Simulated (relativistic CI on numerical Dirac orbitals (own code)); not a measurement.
Pu³⁵⁺: q coefficients

These numbers are calculated, not measured: Dirac-Coulomb-Breit CI, orbitals from a KLI potential per configuration, derivatives by finite differences, unscaled Slater integrals, QED left out (own radial code, finite nucleus).

Configuration list (outside the closed core [Ar] 3d10 4s2): 4p⁶4d¹⁰4f¹³, 4p⁶4d¹⁰4f¹²5s, 4p⁶4d⁹4f¹⁴, 4p⁶4d¹⁰4f¹¹5s², 4p⁶4d¹⁰4f¹²5p, 4p⁵4d¹⁰4f¹⁴, 4p⁶4d¹⁰4f¹²5d, 4p⁶4d⁹4f¹³5s. Levels of other configurations are missing.

With x = (α/α₀)² − 1 an excitation energy changes as ω = ω₀ + qx; K = 2q/ω₀ is the relative enhancement. Terms are leading LS components, so labels can repeat.

Lowest level 4p⁶4d¹⁰4f¹³ ²F°7/2.

```tsv
Level	ω₀ (cm⁻¹)	q (cm⁻¹)	K
4p⁶4d¹⁰4f¹³ ²F°5/2	105989	97920	1.85
4p⁶4d¹⁰4f¹²5s ⁴H13/2	1577179	-1.598e+06	-2.03
4p⁶4d¹⁰4f¹²5s ²H11/2	1590598	-1.592e+06	-2
4p⁶4d¹⁰4f¹²5s ⁴F9/2	1594112	-1.599e+06	-2.01
4p⁶4d¹⁰4f¹²5s ²G7/2	1602559	-1.595e+06	-1.99
4p⁶4d¹⁰4f¹²5s ²D5/2	1644668	-1.593e+06	-1.94
4p⁶4d¹⁰4f¹²5s ²D3/2	1645786	-1.589e+06	-1.93
4p⁶4d¹⁰4f¹²5s ⁴H9/2	1684277	-1.498e+06	-1.78
4p⁶4d¹⁰4f¹²5s ⁴H11/2	1684402	-1.499e+06	-1.78
4p⁶4d¹⁰4f¹²5s ⁴F7/2	1697933	-1.499e+06	-1.77
4p⁶4d¹⁰4f¹²5s ²G9/2	1702051	-1.497e+06	-1.76
4p⁶4d¹⁰4f¹²5s ⁴F5/2	1707118	-1.497e+06	-1.75
4p⁶4d¹⁰4f¹²5s ²F7/2	1708894	-1.495e+06	-1.75
4p⁶4d¹⁰4f¹²5s ⁴P1/2	1721266	-1.582e+06	-1.84
4p⁶4d¹⁰4f¹²5s ⁴P5/2	1747654	-1.496e+06	-1.71
4p⁶4d¹⁰4f¹²5s ⁴F3/2	1750430	-1.495e+06	-1.71
4p⁶4d¹⁰4f¹²5s ²I13/2	1760219	-1.504e+06	-1.71
4p⁶4d¹⁰4f¹²5s ²I11/2	1761393	-1.503e+06	-1.71
4p⁶4d¹⁰4f¹²5s ⁴P3/2	1776543	-1.496e+06	-1.68
4p⁶4d¹⁰4f¹²5s ²P1/2	1786555	-1.494e+06	-1.67
4p⁶4d¹⁰4f¹²5s ⁴H7/2	1795804	-1.402e+06	-1.56
4p⁶4d¹⁰4f¹²5s ²H9/2	1803276	-1.398e+06	-1.55
4p⁶4d¹⁰4f¹²5s ²D5/2	1845271	-1.403e+06	-1.52
```

At this charge energies of transitions that change n are usually good to better than 1 %, and those within a shell (Δn = 0) to a few per cent. Terms inside the open d or f shell come out too wide with unscaled integrals, by 10 to 20 % near the neutral atom and by less at high charge.
